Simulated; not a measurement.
Computed with an electronic-structure code on PBE0-D4/def2-TZVP structures; ΔE is electronic, products minus reactants. CCSD(T)/CBS adds triple-zeta CCSD(T) − MP2 to the extrapolated MP2 energy (def2 sets, frozen cores). This one scheme is used for every species. Functionals use def2-TZVPP. HSE06 is defined as in plane-wave codes. Elements past krypton have def2 core potentials. For In outer-core shells are correlated without core-valence functions, which leaves a few kJ/mol of doubt a bond. One conformer a species, not always the lowest.

Reaction (ligand exchange at the In–C bond): `C=[CH][In]([F])[Cl]` + silanol → `[F][In]([Cl])[O][SiH3]` + ethylene

| level | ΔE (kJ/mol) | difference from CCSD(T)/CBS |
| --- | --- | --- |
| BLYP-D4 | -30.4 | 4.2 |
| HSE06-D4 | -24.1 | 10.5 |
| PBE-QIDH | -28.6 | 6.0 |
| r2SCAN | -29.9 | 4.7 |
| HSE06 | -23.8 | 10.8 |
| BHLYP | -34.7 | -0.1 |
| HF/def2-SVP | -48.0 | -13.4 |
| CCSD/def2-SVP | -48.7 | -14.1 |
| CCSD(T)/def2-SVP | -48.0 | -13.4 |
| SCS-MP2/def2-TZVPP | -33.6 | 1.0 |
| CCSD(T)/CBS | -34.6 | 0 |

Largest T1 diagnostic among the species: 0.015.

From BLYP to BHLYP (50 % exact exchange), in def2-TZVPP and without D4, ΔE moves by −4.2 kJ/mol. At CCSD(T), def2-SVP lies −13.4 kJ/mol from the extrapolated value and def2-TZVPP +3.1 kJ/mol. In def2-TZVPP, CCSD(T) changes the Hartree–Fock value by +14.2 kJ/mol (the triples alone add +0.9 kJ/mol) and MP2 changes it by +17.4 kJ/mol.

CCSD(T)/CBS has its own doubt, a few kJ/mol and more with outer-core shells, so smaller differences from it don't rank the levels.

Wall-clock times of runs on species here (6 to 8 atoms): BLYP-D4/def2-TZVPP single point (4 runs), 0.5 to 2.2 s each; CCSD(T)/def2-SVP single point (4 runs), 0.35 to 7 s each; PBE0-D4/def2-TZVP relaxation (4 runs), 2.9 to 54 s each; CCSD(T)/def2-TZVPP single point (4 runs), 2.7 s to 3.9 min each. They ran on 2 to 4 threads of AMD EPYC 7R13 (where recorded). Some hosts were shared, so the times are rough. The program was a development build.
